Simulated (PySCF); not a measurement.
HCl2Si, charge +1, singlet, geometry from GFN2-xTB (a state made from the parent by changing its charge). Base run: M062X/def2-SVP (PySCF).

Geometry (Å):
```xyz
4

Cl    -1.7094    -0.3238     0.0034
Si    -0.0068     0.5928     0.0086
Cl     1.7164    -0.2844    -0.0095
H     -0.0235     2.0404    -0.0157
```
Charge +1, spin multiplicity 1.
All else is at PySCF's defaults.

Each row names what was changed in the base input (with any setting that the change needs).

| change | E (Eh) | HOMO (eV) | HOMO-LUMO gap (eV) | core-seconds (rough) |
|---|---|---|---|---|
| base | -1209.82146 | -17.48 | 9.44 | 3 |
| functional = tpssh | -1209.91199 | -15.47 | 6.11 | 3 |
| functional = b3lyp5 | ? | ? | ? | 3 |
| functional = mn15 | ? | ? | ? | 3 |
| functional = blyp; dispersion = d4 | ? | ? | ? | 2 |
| functional = revpbe | -1209.63570 | -14.70 | 5.03 | 3 |
| functional = bhandhlyp | -1209.86643 | -17.38 | 9.44 | 2 |
| functional = pw91,pw91 | -1209.82079 | -14.77 | 4.97 | 2 |
| functional = mn12l | ? | ? | ? | 3 |
| functional = pbe0 | -1209.43979 | -16.18 | 7.24 | 2 |
| functional = b97m_v | -1209.55322 | -15.22 | 5.64 | 40 |
| functional = hse06 | -1209.49165 | -15.77 | 6.45 | 5 |
| functional = pbe | -1209.33873 | -14.72 | 4.98 | 2 |

### Question
Fill in the missing entries.

### Answer

- functional = b3lyp5, E (Eh): -1209.72447
- functional = b3lyp5, HOMO (eV): -15.71
- functional = b3lyp5, HOMO-LUMO gap (eV): 6.73
- functional = mn15, E (Eh): -1209.47526
- functional = mn15, HOMO (eV): -16.91
- functional = mn15, HOMO-LUMO gap (eV): 8.37
- functional = blyp; dispersion = d4, E (Eh): -1209.86458
- functional = blyp; dispersion = d4, HOMO (eV): -14.46
- functional = blyp; dispersion = d4, HOMO-LUMO gap (eV): 4.94
- functional = mn12l, E (Eh): -1209.62673
- functional = mn12l, HOMO (eV): -15.45
- functional = mn12l, HOMO-LUMO gap (eV): 5.92

Totals shift with the method and basis; they matter in differences.
